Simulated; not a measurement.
Reactions of C2H6BClSi, SMILES `ClBC1C[SiH2]1`.

Isolated molecules relaxed with PBE0-D4/def2-TZVP; ΔE leaves out vibrations. CBS: MP2 limit from def2 TZ/QZ plus the TZ coupled-cluster correction, frozen cores. This one scheme is used for every species. Functionals use def2-TZVPP. B3LYP here is the variant with VWN-RPA as its local correlation; programs differ in this. def2 core potentials past Kr. For Br, In outer-core shells are correlated without core-valence functions, which leaves a few kJ/mol of doubt a bond. Scalar relativity is left out up to krypton. Each species was taken in one conformer, which may not be the lowest.

| reaction | PBE-D4 (kJ/mol) | ωB97X-V (kJ/mol) | B3LYP-D4 (kJ/mol) | r2SCAN-D4 (kJ/mol) | CCSD(T)/CBS(def2) (kJ/mol) |
| --- | --- | --- | --- | --- | --- |
| `ClBC1C[SiH2]1` + `C=C` → `C=CBCl` + `C1C[SiH2]1` | 30 | 26 | 27 | 30 | 32 |
| `ClBC1C[SiH2]1` + H₂S → `SBCl` + `C1C[SiH2]1` | -26 | -26 | -25 | -26 | -21 |
| `ClBC1C[SiH2]1` + CH₃NH₂ → `CNC1C[SiH2]1` + `BCl` | 125 | 115 | 119 | 127 | 123 |
| `ClBC1C[SiH2]1` + `[InH3]` → `[InH2][CH]1C[SiH2]1` + `BCl` | 68 | 64 | 65 | 69 | 53 |
| `ClBC1C[SiH2]1` + HBr → `ClBBr` + `C1C[SiH2]1` | -18 | -21 | -19 | -19 | -19 |
| `ClBC1C[SiH2]1` + `CCO` → `CCOBCl` + `C1C[SiH2]1` | -82 | -93 | -93 | -88 | -87 |
| `ClBC1C[SiH2]1` + `OCS` → `SCOBCl` + `C1C[SiH2]1` | -83 | -93 | -94 | -89 | -86 |

Largest T1 diagnostic: 0.014, for `[InH3]`.

Wall-clock times of runs on species here (2 to 14 atoms): PBE-D4/def2-TZVPP single point (17 runs), 0.2 to 4.9 s each; PBE0-D4/def2-TZVP vibrational analysis (14 runs), 2.9 s to 3.7 min each. They ran on 2 to 4 threads of various AMD EPYC, Arm Neoverse and Intel Xeon processors (where recorded). Some hosts were shared, so the times are rough. The program was a development build.
